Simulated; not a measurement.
Reactions of `C[S][Sn][OH]`.

Program: an electronic-structure code. Geometries: PBE0-D4/def2-TZVP. ΔE: electronic, gas phase. CBS: MP2 limit from def2 TZ/QZ plus the TZ coupled-cluster correction, frozen cores. This one scheme is used for every species. DFT in def2-TZVPP. def2 core potentials past Kr. For Br, In, Mg, Se, Sn outer-core shells are correlated without core-valence functions, which leaves a few kJ/mol of doubt a bond. Scalar relativity is left out up to krypton. Each species was taken in one conformer, which may not be the lowest.

| reaction | CCSD(T)/CBS(def2) (kJ/mol) |
| --- | --- |
| `C[S][Sn][OH]` + `[F][Al]([Cl])[SeH]` → `C[Se][Al]([F])[Cl]` + `[OH][Sn][SH]` | ? |
| `C[S][Sn][OH]` + NH₃ → `[NH2][Sn][OH]` + CH₃SH | 58 |
| `C[S][Sn][OH]` + `[F][In]([SH])[O][SiH3]` → `C[S][Sn][O][SiH3]` + `[OH][In]([F])[SH]` | -9 |
| `C[S][Sn][OH]` + `[F][Mg][Br]` → `[OH][Sn][Br]` + `C[S][Mg][F]` | 42 |
| `C[S][Sn][OH]` + `BC(=C)SC` → `C[S][Sn][S]C` + `BC(=C)O` | 7 |

Fill in the missing values. (An estimate is asked.)

The calculation gave: `C[S][Sn][OH]` + `[F][Al]([Cl])[SeH]` → `C[Se][Al]([F])[Cl]` + `[OH][Sn][SH]`: -6.0 kJ/mol.

Largest T1 diagnostic: 0.017, for `[NH2][Sn][OH]`.

Wall-clock times of runs on species here: PBE0-D4/def2-TZVP vibrational analysis (13 runs), 7.5 s to 6.5 min each. They ran on 2 to 4 threads of various AMD EPYC, Arm Neoverse and Intel Xeon processors (where recorded), plus one NVIDIA H100 GPU for one of the runs. Some shared hosts and GPUs; development build.
